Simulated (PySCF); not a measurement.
**Correlation energy of Ac(59+) (actinium, charge +59)**

Starting occupation: [Ar] 3d10 4s2. All numbers are calculated (PySCF 2.14, X2C-1e with screened-nucleus spin-orbit coupling, Gaussian nucleus, in an uncontracted even-tempered set (18 s from 4.4 bohr⁻², ratio 2.6; 15 p from 5.7 bohr⁻², ratio 2.6; 10 d from 5.7 bohr⁻², ratio 2.6; 6 f from 5.9 bohr⁻², ratio 2.8)). Frozen: [Ar]; 12 electrons correlated; the 90 highest virtual spinors left out.

MP2 pair energies summed by pair of shells (mhartree):

```json
{"pair": "3d3/2-3d5/2", "energy": "-191.19", "share (%)": "34.8"}
{"pair": "3d5/2-3d5/2", "energy": "-135.22", "share (%)": "24.6"}
{"pair": "4s1/2-4s1/2", "energy": "-66.00", "share (%)": "12.0"}
{"pair": "3d5/2-4s1/2", "energy": "-60.31", "share (%)": "11.0"}
{"pair": "3d3/2-3d3/2", "energy": "-58.49", "share (%)": "10.6"}
{"pair": "3d3/2-4s1/2", "energy": "-38.54", "share (%)": "7.0"}
```

Total MP2 correlation energy: -549.76 mhartree.

The virtual space was cut to 68 spinors, which keep -529.94 of the -549.76 mhartree of MP2 correlation.

```
  level  correlation energy (mhartree)
   CCSD                        -533.00
    (T)                          -0.52
CCSD(T)                        -533.52
```

Diagnostics: T1 = 8.7e-05, largest double amplitude 0.061.

**Question.** Is a single reference adequate?

**Answer.** Yes: T1 lies below 0.03 and no double amplitude reaches 0.07.

The coupled-cluster values are those of the cut space; adding the MP2 remainder, -19.82 mhartree, estimates the full space.

At this charge the one-electron X2C treatment keeps the bare 1/r₁₂, with no two-electron picture change or Breit term. The effect here is smaller than on the frozen 1s shell.

Of two timed runs behind this, the shorter took 8.8 s of wall time and the longer 1.7 min, on one thread of Intel Xeon Platinum 8259CL. The hosts were shared, so the times are rough. Work shared with other runs, such as the integrals, isn't counted.
